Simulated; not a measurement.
Reactions of CH₇AlClNSi, SMILES `[NH2][AlH][CH2][SiH2]Cl`.

Isolated molecules relaxed with PBE0-D4/def2-TZVP; ΔE leaves out vibrations. CCSD(T)/CBS is the MP2 limit (def2-TZVPP, def2-QZVPP) plus CCSD(T) − MP2 in def2-TZVPP, frozen cores. This one scheme is used for every species, atoms too. Open shells (•) are unrestricted, without spin–orbit coupling. Spin–orbit coupling would lower the free atoms: a little for Al, C, Cl, Si. Bonds to Br, Ga, Se are less sure, by a few kJ/mol each and by 10 to 20 or more in all where they break to atoms, as the def2 sets lack core-valence functions. Scalar relativity is left out up to krypton. Each species was taken in one conformer, which may not be the lowest. Close contacts that the SMILES don't draw, and that count in the energies: Cl···Al 2.70 Å in `[NH2][AlH][CH2]Cl`; Br···Al 2.84 Å in `[NH2][AlH][CH2]Br`.

| reaction | CCSD(T)/CBS(def2) (kcal/mol) |
| --- | --- |
| `[NH2][AlH][CH2][SiH2]Cl` + `[GaH3]` → `[NH2][AlH][GaH2]` + `C[SiH2]Cl` | -1.5 |
| `[NH2][AlH][CH2][SiH2]Cl` + H₂Se → `[NH2][AlH][SeH]` + `C[SiH2]Cl` | -25.3 |
| `[NH2][AlH][CH2][SiH2]Cl` → `[NH2][AlH][CH2]Cl` + `[SiH2]` | ? |
| `[NH2][AlH][CH2][SiH2]Cl` + HBr → `[NH2][AlH][CH2]Br` + `[SiH3]Cl` | 19.0 |
| `[NH2][AlH][CH2][SiH2]Cl` → Al• + C• + Cl• + 7 H• + N• + Si• | 960.2 |
| `[NH2][AlH][CH2][SiH2]Cl` + `[SiH3]Cl` → `Cl[SiH2]C[SiH2]Cl` + `[NH2][AlH2]` | 2.3 |
| `[NH2][AlH][CH2][SiH2]Cl` + `C=N` → `C=[N][AlH][NH2]` + `C[SiH2]Cl` | -11.4 |
| `[NH2][AlH][CH2][SiH2]Cl` + H₂ → `[NH2][AlH][CH2][SiH3]` + HCl | 21.0 |
| `[NH2][AlH][CH2][SiH2]Cl` + `BO` → `B[O][AlH][NH2]` + `C[SiH2]Cl` | ? |
| `[NH2][AlH][CH2][SiH2]Cl` + `O[SiH2][SiH3]` → `[NH2][AlH][O][SiH2][SiH3]` + `C[SiH2]Cl` | ? |

Fill in the missing values. (An estimate is asked.)

The program gave: `[NH2][AlH][CH2][SiH2]Cl` → `[NH2][AlH][CH2]Cl` + `[SiH2]`: +101.5 kcal/mol; `[NH2][AlH][CH2][SiH2]Cl` + `BO` → `B[O][AlH][NH2]` + `C[SiH2]Cl`: -28.3 kcal/mol; `[NH2][AlH][CH2][SiH2]Cl` + `O[SiH2][SiH3]` → `[NH2][AlH][O][SiH2][SiH3]` + `C[SiH2]Cl`: -35.1 kcal/mol.

Largest T1 diagnostic: 0.018, for Al•.

Wall-clock times of runs on species here (2 to 13 atoms): PBE0-D4/def2-TZVPP single point (22 runs), 0.05 to 13 s each on 2 to 4 threads; PBE0-D4/def2-TZVP relaxation (22 runs), 0.15 s to 1.9 min each on 2 to 4 threads, plus one NVIDIA H100 GPU for one of the runs; CCSD(T)/def2-QZVPP single point (10 runs), 0.15 to 77 s each on 2 threads; PBE0-D4/def2-TZVP vibrational analysis (20 runs), 0.15 s to 2.6 min each on 2 to 4 threads, plus one NVIDIA H100 GPU for one of the runs. They ran on various AMD EPYC, Arm Neoverse and Intel Xeon processors (where recorded). Some hosts and some GPUs were shared, so the times are rough. The program was a development build.
